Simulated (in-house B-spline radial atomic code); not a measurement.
Ionisation energies with and without relativity, with size and susceptibility from the Dirac run. Dirac energy differences include first-order Breit, QED and recoil terms. NIST's values go from ground level to ground level; the uncertainty of those that are theory runs from under 0.1 % in few-electron ions to several per cent in heavy many-electron ones. Computed with a radial B-spline atomic code at the basis-set limit: non-relativistic Hartree-Fock and Dirac-Hartree-Fock, averages of the configuration (point nuclei without relativity, finite nuclei with it).

```
 ion       configuration  configuration after  ionisation non-relativistic (eV)  ionisation Dirac Breit and QED (eV)  tabulated value (eV)    tabulated kind  radius at density 0.001 (bohr)  diamagnetic susceptibility (10⁻⁶ cm³/mol)
 F6+            [He] 2s1                  1s2                            184.86                               185.04              185.1868          measured                           1.731                                   -0.62147
Sc6+        [Ne] 3s2 3p3         [Ne] 3s2 3p2                            133.35                               133.44                137.99    semi-empirical                            2.34                                    -5.4267
Se6+           [Ar] 3d10             [Ar] 3d9                                 ?                                    ?                     ?          measured                               ?                                          ?
Kr6+       [Ar] 3d10 4s2        [Ar] 3d10 4s1                                 ?                                    ?                     ?  tabulated theory                               ?                                          ?
At6+  [Xe] 4f14 5d10 6s1       [Xe] 4f14 5d10                             76.71                                85.08                  85.1  tabulated theory                           2.922                                    -24.054
Hs6+       [Rn] 5f14 6d2        [Rn] 5f14 6d1                             78.00                                75.13                  78.1    semi-empirical                           3.039                                    -31.133
```

Fill in the row of Se6+.

ionisation non-relativistic (eV): 154.49; ionisation Dirac Breit and QED (eV): 153.56; tabulated value (eV): 155.327; radius at density 0.001 (bohr): 1.993; diamagnetic susceptibility (10⁻⁶ cm³/mol): -6.3669.

Fill in the row of Kr6+.

ionisation non-relativistic (eV): 105.38; ionisation Dirac Breit and QED (eV): 106.95; tabulated value (eV): 109.13; radius at density 0.001 (bohr): 2.62; diamagnetic susceptibility (10⁻⁶ cm³/mol): -8.5779.

Run times: 24 timed runs behind this took 0.01 to 2.3 s of wall time each (median 0.18 s), on one thread (processor not recorded).
